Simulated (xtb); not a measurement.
IRb (SMILES [Rb][I]), singlet, at a GFN2-xTB geometry (such geometries of metal compounds can be far from the true shape).

Input for xtb:
```
$ xtb mol.xyz --gfn 2 --hess --json

# file mol.xyz
2

Rb    -0.00000000    -0.00000000    -1.91534858
I      0.00000000     0.00000000     1.33713014
```

Give the dipole moment at the level xtb with GFN2-xTB.

11.56 D

What total energy does GFN2-xTB give?

-4.0990 Eh

What is the computed harmonic frequencies (imaginary ones negative) (GFN2-xTB)?

141 cm⁻¹

Give the HOMO-LUMO gap at the level GFN2-xTB.

2.25 eV
